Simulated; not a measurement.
# Which method gave which barrier?

Saddle point of CH₄Cl₃F₃Si₂, singlet (CH₃F₃Si ([CH3][Si]([F])([F])[F]) + SiHCl₃ ([Cl][SiH]([Cl])[Cl]) → CH₃Cl₃Si ([CH3][Si]([Cl])([Cl])[Cl]) + SiHF₃ ([F][SiH]([F])[F]); bonds formed: Si1–C7, H2–Si6; bonds broken: Si1–H2, Si6–C7), PBE0-D4/def2-TZVP structure:

```tsv
atom	x (Å)	y (Å)	z (Å)
Si1	-0.7542	0.4351	-1.2770
H2	-0.2828	-0.9754	-0.3730
Cl3	0.3003	-0.3496	-2.8414
Cl4	-2.6847	-0.1869	-1.0302
Cl5	-1.0258	2.3936	-1.8988
Si6	0.6134	-1.0101	1.0969
C7	0.3143	0.9213	0.4371
F8	1.4308	-0.5676	2.3928
F9	1.6906	-1.9002	0.3551
F10	-0.6023	-1.7789	1.7558
H11	-0.6705	0.6119	0.7989
H12	1.0619	0.5186	-0.2526
H13	0.6092	1.8882	0.8364
```

Program: an electronic-structure code. Basis: def2-TZVPP, with def2-QZVPP for the basis limit. Cores are frozen in the correlated methods. Extrapolation: Hartree–Fock as exp(−7.88 √X), correlation as X^−2.97. Four methods, as single points on the PBE0-D4 structures, gave these electronic barriers from the start structure: 3.190, 3.419, 3.678, 4.849 eV.

(1) The methods were, in alphabetical order, CCSD(T), HF, PBE-D4, r2SCAN-D4. Which gave which? (A judgement: the text doesn't fix the answer.)

The T1 diagnostic stays at or below 0.012.

## Answers

(1) Computed: PBE-D4 3.190; r2SCAN-D4 3.419; CCSD(T) 3.678; HF 4.849 eV. For comparison, CCSD(T) at an estimated basis limit (MP2 extrapolated from triple and quadruple zeta, plus CCSD(T) − MP2 in triple zeta) gives 3.647 eV.

Ligand swaps between two centres remove the fluorinated layer in thermal atomic layer etching, and scramble precursors in the gas phase.

Labels in which every atom is bracketed show which atoms are joined, not bond orders.

For scale, one of the runs: CCSD(T)/def2-TZVPP, 390 basis functions, launched by `dft run in.yaml --threads 2 --pin off --events-out ev --progress --plain --max-ram 32768MiB --backend cuda --devices 0, --max-vram 18GiB`. Hardware: 2 CPU threads of an AMD EPYC 7R13 and a share of one NVIDIA H100, shared host. Wall time 26 s; peak host memory 0.95 GiB.
